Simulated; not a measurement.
Reactions of C$_{4}$H$_{7}$FSi, SMILES `C[SiH2]C1=C(F)C1`.

Program: an electronic-structure code. Geometries: PBE0-D4/def2-TZVP. ΔE: electronic, gas phase. CBS: MP2 limit from def2 TZ/QZ plus the TZ coupled-cluster correction, frozen cores. This one scheme is used for every species, atoms too. No spin–orbit coupling; open shells (•) take unrestricted orbitals. Spin–orbit coupling would lower the free atoms: a little for C, F, Si. One conformer a species, not always the lowest.

Question: Order these by ΔE at CCSD(T)/CBS, lowest first. (An estimate is asked.)
A. `C[SiH2]C1=C(F)C1` → `C=C1C[SiH]1CF`
B. `C[SiH2]C1=C(F)C1` + `OB[NH][AlH2]` → `C[SiH2]B[NH][AlH2]` + `OC1=C(F)C1`
C. `C[SiH2]C1=C(F)C1` + `CCC=S` → `C[SiH2]CC=S` + `CC1=C(F)C1`
D. `C[SiH2]C1=C(F)C1` + `[CH3][Al]([CH3])[Cl]` → `C[SiH2][Al]([CH3])[Cl]` + `CC1=C(F)C1`
E. `C[SiH2]C1=C(F)C1` + CH₃OH → `COC1=C(F)C1` + `C[SiH3]`
F. `C[SiH2]C1=C(F)C1` + `CBNC` → `CBN[SiH2]C` + `CC1=C(F)C1`
G. `C[SiH2]C1=C(F)C1` → 4 C• + F• + 7 H• + Si•
H. `C[SiH2]C1=C(F)C1` → `CC1=C(F)C1` + `[SiH2]`

Answer: F (-15.0 kcal/mol), A (-3.2 kcal/mol), C (+2.3 kcal/mol), D (+14.2 kcal/mol), E (+25.1 kcal/mol), B (+64.3 kcal/mol), H (+69.4 kcal/mol), G (+1206.4 kcal/mol).

Largest T1 diagnostic: 0.015, for `C[SiH2]CC=S`.

Wall-clock times of runs on species here (3 to 15 atoms): PBE0-D4/def2-TZVP relaxation (16 runs), 1.3 to 48 s each; PBE0-D4/def2-TZVP vibrational analysis (12 runs), 0.9 s to 4 min each. They ran on 2 to 4 threads of various AMD EPYC, Arm Neoverse and Intel Xeon processors (where recorded). Some hosts were shared with other jobs. The program was a development build.
